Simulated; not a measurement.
Consider the substitution at a C–C bond: `CC(=S)C(C)F` + `O[SiH2][SiH2]Cl` → `CO[SiH2][SiH2]Cl` + `CC(=S)CF`.

Computed with an electronic-structure code on PBE0-D4/def2-TZVP structures; ΔE is electronic, products minus reactants. CBS: MP2 limit from def2 TZ/QZ plus the TZ coupled-cluster correction, frozen cores. Functionals use def2-TZVPP. B3LYP here is the variant with VWN-RPA as its local correlation; programs differ in this. One conformer a species, not always the lowest.

**Question.** Is it downhill or uphill in electronic energy at CCSD(T)/CBS, and by how much? (An estimate is asked.)

**Answer.** The calculation gave: Uphill: ΔE = +0.79 eV.

**Question.** What do these levels give: PBE-D4, B3LYP, MP2/def2-TZVPP, SCS-MP2/def2-QZVPP, HF/CBS(def2), CCSD/CBS(def2)? (An estimate is asked.)

**Answer.** The calculation gave: PBE-D4 0.74, B3LYP 0.63, MP2/def2-TZVPP 0.82, SCS-MP2/def2-QZVPP 0.76, HF/CBS(def2) 0.57, CCSD/CBS(def2) 0.76 eV.

Largest T1 diagnostic among the species: 0.015.

The D4 term adds +0.05 eV with B3LYP and +0.03 eV with PBE0; it sums over pairs of atoms, weighted by their polarisabilities, and B3LYP, whose exchange is more repulsive, gets the larger term. In def2-TZVPP, CCSD(T) changes the Hartree–Fock value by +0.18 eV (the triples alone add +0.02 eV) and MP2 changes it by +0.25 eV.

Wall-clock times of runs on species here: PBE0-D4/def2-TZVP vibrational analysis (3 runs), 93 s to 3.2 min each. They ran on 2 to 4 threads of Arm Neoverse V1 (where recorded). Some shared hosts; development build.
